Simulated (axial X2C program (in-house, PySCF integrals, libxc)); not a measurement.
# What spin–orbit coupling does to LrB

Computed with an axial X2C code built on PySCF integrals. Spin-free means the one-electron spin-free X2C Hamiltonian; two-component (2c) means X2C with spin–orbit coupling and atomic mean-field two-electron Coulomb and Gaunt terms, so the difference of the two also holds small scalar two-electron terms. Basis: Lr dyall-cv3z [15s16p12d8f4g], B dyall-v3z [7s6p2d1f] (cores contracted in-house); Gaussian nuclei, density fitting, unrestricted open shells. Masses: Lr 262.110 u, B 11.009 u.

Spin-free state: M_S = 1, Λ = 0 (beyond evenly filled blocks: π+α, π-α); fragments Lr + B.

```csv
level,Re (Å),ωe (cm⁻¹),De (eV),μ (D)
PBE0,2.355,465.3,2.584,-3.71
PBE,2.361,462.1,2.771,-3.77
TPSSh,2.357,464.2,2.552,-3.69
BLYP,2.391,436.6,2.367,-3.71
```

Dipoles are positive if B is the positive end.

Two-component determinant lowest at the distance of the search:

Ω = 1 (⟨Sz⟩ = 0.97, ⟨Lz⟩ = 0.03 at PBE0); fragments Lr + B.

```json
{"level": "PBE0", "Re (Å)": "2.343", "ωe (cm⁻¹)": "467.1", "μ (D)": "-3.54"}
{"level": "PBE", "Re (Å)": "2.346", "ωe (cm⁻¹)": "466.1", "μ (D)": "-3.61"}
{"level": "TPSSh", "Re (Å)": "2.342", "ωe (cm⁻¹)": "467.7", "μ (D)": "-3.54"}
{"level": "BLYP", "Re (Å)": "2.376", "ωe (cm⁻¹)": "439.1", "μ (D)": "-3.55"}
```

Task: From the two tables, how do the constants change at the PBE0 level (2c against spin-free)?

Result: At the PBE0 level Re drops by 0.012 Å and ωe rises by 1.8 cm⁻¹.

Occupations by symmetry block were frozen at the best pattern of an incomplete PBE0 search. Dissociation energies refer to the lowest single-determinant-based atoms at the same level and basis. De is not given where an atomic determinant may have missed its ground term or J level, or where the truncated virtual space spoils (T). Density functionals use the spin component along the axis (collinear). PBE0 can misorder states that lie within some tenths of an eV, so this need not be the ground state of the molecule. The nearest other spin-free determinant of the search, M_S = 1, Λ = 1, lies 0.45 eV up at the distance of the search. Without a current term, density functionals place determinants with orbital angular momentum somewhat too high. With several unpaired electrons one determinant need not be a pure state. Open-shell Ω = 0 determinants with evenly filled partner blocks cannot be reached by this program, so the Ω shown need not be the lowest component. This is the Ω = 1 component of a π² triplet; the 0⁺ component is not one determinant and can lie lowest. The determinant is spin-polarised beyond a pure state at some levels (its spin-free form has ⟨S²⟩ too high), which makes Re and μ there less reliable.

Timing: 8 timed runs behind this (inputs of 2 atoms) took 8 to 25 s of wall time each (median 10 s), on 2 threads of Intel Xeon Platinum 8375C (Ice Lake). The hosts were shared with other jobs, which can slow a run.
